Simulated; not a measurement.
Reaction (redistribution): `[F][GeH2][GeH3]` + `NCO[SiH3]` → `[F][GeH2][O][SiH3]` + `N[CH2][GeH3]`

Isolated molecules relaxed with PBE0-D4/def2-TZVP; ΔE leaves out vibrations. CCSD(T)/CBS is the MP2 limit (def2-TZVPP, def2-QZVPP) plus CCSD(T) − MP2 in def2-TZVPP, frozen cores. For Ge outer-core shells are correlated without core-valence functions, which leaves a few kJ/mol of doubt a bond. Scalar relativity is left out up to krypton. Each species was taken in one conformer, which may not be the lowest.

```
             species  CCSD(T)/CBS(def2) energy (Eh)
   `[F][GeH2][GeH3]`                    -4255.04883
         `NCO[SiH3]`                     -461.23989
`[F][GeH2][O][SiH3]`                    -2543.25592
      `N[CH2][GeH3]`                    -2173.05667
```

Q: Work out ΔE.

A: ΔE = (-2543.25592) + (-2173.05667) − (-4255.04883) − (-461.23989) = -0.02387 Eh = -62.7 kJ/mol.

Q: What do rigid-rotor, harmonic-oscillator terms from PBE0-D4/def2-TZVP frequencies (298.15 K, 1 bar) make of the CCSD(T)/CBS value? (An estimate is asked.)

A: The calculation gave: ΔZPE = -2.4 kJ/mol, ΔH = -65.3 kJ/mol, ΔS = 1 J/(mol·K), ΔG = -65.7 kJ/mol. Modes under 50 cm⁻¹ make the entropy rough.

Largest T1 diagnostic among the species: 0.012.

At CCSD(T), def2-SVP lies +9.5 kJ/mol from the extrapolated value and def2-TZVPP −0.5 kJ/mol. Leaving LDA and LC-ωPBE aside and taking each functional with its dispersion term where it has one, the values, not all of them listed here, spread over 20.7 kJ/mol, from PBE-QIDH to PBE-D4. LDA lies +4.1 kJ/mol from PBE without D4.

Wall-clock times of runs on species here (8 to 11 atoms): PBE-D4/def2-TZVPP single point (4 runs), 1.4 to 3 s each; PBE0-D4/def2-TZVPP single point (4 runs), 1.8 to 3.3 s each; PBE0-D4/def2-TZVP relaxation (4 runs), 10 to 87 s each; PBE0-D4/def2-TZVP vibrational analysis (4 runs), 56 s to 2.6 min each. They ran on 2 to 4 threads of Arm Neoverse V2 or Intel Xeon Platinum 8488C (where recorded). Some hosts were shared with other jobs. The program was a development build.
